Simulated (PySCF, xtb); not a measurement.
C4H9B, SMILES C=CB(C)C.

GFN2-xTB (xtb) at its own geometry gives an orbital gap of 3.73 eV and a dipole moment of 0.10 D.

Geometry optimised at B3LYP-D3(BJ)/def2-SVP. One conformer was computed; it need not be the lowest.

Question: What does B3LYP/def2-TZVP run with PySCF give? (An estimate is asked for; the answer gives what the named calculation found.)

Answer: gap 6.18 eV (levels -7.78 and -1.59 eV), dipole 0.40 D.
